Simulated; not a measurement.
This singlet lies 2.03 eV below the relaxed triplet at the level frozen-core CCSD(T)/aug-cc-pVTZ // B3LYP-D3(BJ)/def2-SVPD.

Level of theory: frozen-core CCSD(T)/aug-cc-pVTZ // B3LYP-D3(BJ)/def2-SVPD. The restricted HF reference is unstable towards unrestricted orbitals.

Input:
```yaml
crystal:
  periodic: [false, false, false]
  atoms:
    - { symbol: N, position_ang: [-0.512846, -0.072671, 0.000215] }
    - { symbol: B, position_ang: [0.798521, -0.631569, 0.155437] }
    - { symbol: F, position_ang: [1.729633, 0.413936, -0.035445] }
    - { symbol: H, position_ang: [-0.668506, 0.920051, -0.211951] }
    - { symbol: H, position_ang: [-1.346804, -0.629748, 0.091744] }
basis:
  gaussian: { orbitals: aug-cc-pVTZ }
correlation:
  method: ccsd_t
total_charge: -1
```

Output:

```
Functional definition: HF
1079 factors; integrals over basis functions are off by at most 9.8e-4 eV
mean field evaluation 1: about -4891.5126 eV, gradient 2.3e1 eV
mean field evaluation 2: about -4891.5134 eV, gradient 2.3e1 eV
mean field evaluation 4: about -4893.0466 eV, gradient 3.4e0 eV
mean field evaluation 8: about -4893.1040 eV, gradient 3.0e-3 eV
mean field evaluation 16: about -4893.0458 eV, gradient 3.4e0 eV
mean field -4893.10394817 eV, -179.8182534303 hartree, gradient 1.8e-6 eV, S^2 0.000000; 0 other end points of the search recorded, 0 dependent functions left out; unrestricted orbitals would lower it
3 core orbitals not correlated
reference -4893.10394817 eV, -179.8182534303 hartree; 9, 9 occupied and 172, 172 virtual orbitals, 1079 factors
second order -16.20097204 eV of doubles, -0.00000000 eV of singles
cycle   1  -16.04719661 eV  change    1.5e-1 eV  update   1.0e-1
cycle   2  -16.41387540 eV  change   -3.7e-1 eV  update   3.6e-2
cycle   3  -16.52514838 eV  change   -1.1e-1 eV  update   2.5e-2
cycle   4  -16.51976677 eV  change    5.4e-3 eV  update   1.0e-2
cycle   5  -16.50749195 eV  change    1.2e-2 eV  update   7.7e-3
cycle   6  -16.51077356 eV  change   -3.3e-3 eV  update   4.2e-3
cycle   7  -16.51276440 eV  change   -2.0e-3 eV  update   1.8e-3
cycle   8  -16.51190695 eV  change    8.6e-4 eV  update   8.2e-4
cycle   9  -16.51188593 eV  change    2.1e-5 eV  update   2.7e-4
cycle  10  -16.51225183 eV  change   -3.7e-4 eV  update   1.3e-4
cycle  11  -16.51205579 eV  change    2.0e-4 eV  update   6.1e-5
cycle  12  -16.51205201 eV  change    3.8e-6 eV  update   3.2e-5
cycle  13  -16.51206954 eV  change   -1.8e-5 eV  update   1.8e-5
cycle  14  -16.51206514 eV  change    4.4e-6 eV  update   8.3e-6
perturbative correction -0.67890912 eV, -0.0249494499 hartree
Total energy: -4910.29492243 eV, -180.4500100818 hartree
```

Cost: very roughly 50 core-seconds.
